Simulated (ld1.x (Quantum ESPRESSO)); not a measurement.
Sb: TM semilocal pseudisation with PBE, scalar-relativistic reference atom.

- Element: Sb (Z = 51)
- Generator: ld1.x (Quantum ESPRESSO) 7.5
- Type: norm-conserving Troullier–Martins (semilocal form)
- Functional: PBE
- Relativity: scalar-relativistic
- Frozen core: [Ar] 3d10
- Valence charge: 23
- Reference configuration: 4s2 4p6 4d10 5s2 5p3
- Partial waves: 4p (bound): rc 1.45 bohr; 4d (bound): rc 1.55 bohr; 4f channel at -0.15 Ry: rc 1.65 bohr; 4s (bound): rc 0.75 bohr
- Local potential: the s channel
- Core correction: none

Occupied shells without a wave of their own: 5p, 5s. They enter only through the test configuration that unscreens the potential.

Calculated quality:

- Cutoffs needed: 200 Ry and over 300 Ry (the cutoffs (Ry, on a coarse ladder) from which the occupation-weighted sum of valence levels, in a spherical-Bessel basis at the reference potential, stays within 10 and 1 mRy of its value at 400 Ry)
- Ghost test: no extra level below or beside the all-electron valence levels (p, d, f, s tested); the semilocal form is local in each channel, so this says nothing of the separable form that plane-wave codes build from it (spherical-Bessel basis up to 400 Ry, 20 bohr box)
- Largest excitation error: -3508 meV (all-electron minus pseudo) for 4s2 4p6 4d10 5s2 5p0, out of 7 test configurations

The potential misses its own reference levels by up to 0.6 eV.

Generation and tests took about 1.2 s on one core of a shared server CPU.
